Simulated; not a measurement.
A made-up structure of CHBF₂, singlet:

F1  (-0.359, -0.948, 1.870)
B2  (-0.161, -0.378, 0.741)
C3  (0.140, 0.244, -0.470)
F4  (-0.781, 0.586, -1.404)
H5  (0.148, 0.659, 1.130)
(Å)

It is relaxed with PBE-D4/def2-SVP and then PBE0-D4/def2-TZVP. Atoms count as bonded within 1.22 times the sum of their covalent radii (H–H: 0.88 Å). The end point is not checked to be a true minimum.

**Question.** Does its bonding change? (A judgement: the text doesn't fix the answer.)

**Answer.** By the calculation: Yes. Formed: C3–H5; broken: B2–H5.

Where it ends: The first stage lowers the energy by 2.60 eV in 20 steps. It ends as CHBF₂ ([F][B][CH][F]):
```json
{"atom": "F1", "x (Å)": "-0.3052", "y (Å)": "-1.5361", "z (Å)": "1.8067"}
{"atom": "B2", "x (Å)": "-0.2502", "y (Å)": "-0.6030", "z (Å)": "0.9305"}
{"atom": "C3", "x (Å)": "-0.1587", "y (Å)": "0.4653", "z (Å)": "0.0393"}
{"atom": "F4", "x (Å)": "-0.5094", "y (Å)": "0.4040", "z (Å)": "-1.2685"}
{"atom": "H5", "x (Å)": "0.2108", "y (Å)": "1.4338", "z (Å)": "0.3587"}
```

Labels in which every atom is bracketed show which atoms are joined, not bond orders.

For scale, one of the runs: PBE0-D4/def2-TZVP relaxation, 130 basis functions, launched by `dft run in.yaml --threads 2 --pin off --events-out ev --progress --plain --max-ram 4352MiB`. Hardware: 2 CPU threads of an Intel Xeon Platinum 8488C, shared host. Wall time about 13 s.
